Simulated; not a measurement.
`BSC` + `N=CO` → `BN=CO` + CH₃SH at 298.15 K and 1 bar (ligand exchange at a B–S bond).

Program: an electronic-structure code. Geometries: PBE0-D4/def2-TZVP. ΔE: electronic, gas phase. CCSD(T)/CBS is the MP2 limit (def2-TZVPP, def2-QZVPP) plus CCSD(T) − MP2 in def2-TZVPP, frozen cores. This one scheme is used for every species. One conformer a species, not always the lowest.

| species | CCSD(T)/CBS energy (Eh) | H − E (kJ/mol) | S (J/(mol·K)) |
| --- | --- | --- | --- |
| `BSC` | -463.64092 | 171.9 | 287.7 |
| `N=CO` | -169.71775 | 133.0 | 250.2 |
| `BN=CO` | -195.12883 | 166.1 | 287.1 |
| CH₃SH | -438.22835 | 133.0 | 253.2 |

H − E and S are ideal-gas, rigid-rotor, harmonic terms from PBE0-D4/def2-TZVP, for one conformer and one mirror image of each species. 1 Eh = 2625.50 kJ/mol, R = 8.31446 J/(mol·K).

Question: By hand: ΔE, ΔH, ΔS and ΔG.

Answer: ΔE = (-195.12883) + (-438.22835) − (-463.64092) − (-169.71775) = 0.00149 Eh = 3.9 kJ/mol. Δ(H − E) = 166.1 + 133.0 − 171.9 − 133.0 = -5.8, so ΔH = -1.9 kJ/mol. ΔS = 287.1 + 253.2 − 287.7 − 250.2 = 2.4 J/(mol·K). ΔG = -1.9 − 298.15 × (2.4)/1000 = -2.6 kJ/mol.

Question: By hand: the equilibrium constant, and the temperature at which ΔG would vanish if ΔH and ΔS stayed fixed.

Answer: log₁₀ K = −ΔG/(RT ln 10) = 0.5. ΔH and −TΔS have one sign here, so there is no such temperature. One of them is within its doubt of zero, so this could turn.

TΔS isn't small against ΔH here. The sign of ΔG lies within the doubt. A doubt of 5 kJ/mol in ΔE shifts log₁₀ K by 0.9 here. Other conformers and mirror images would add mixing entropy, several J/(mol·K) or more a flexible species. These are equilibria of isolated gas molecules and say nothing of rates. Largest T1 diagnostic: 0.015 (customary marks: 0.02 for closed shells, 0.045 for open ones).

Wall times of runs on species here (6 to 8 atoms): PBE0-D4/def2-TZVPP single point (4 runs), 0.35 to 3.5 s each on 2 to 4 threads; CCSD(T)/def2-TZVPP single point (4 runs), 1.4 to 69 s each on 2 to 4 threads; MP2/def2-QZVPP single point (2 runs), 10 to 22 s each on 2 threads; CCSD(T)/def2-QZVPP single point (2 runs), 14 s to 9.2 min each on 2 to 4 threads. They ran on various Arm Neoverse and Intel Xeon processors (where recorded). Some hosts were shared with other jobs. The program was a development build.
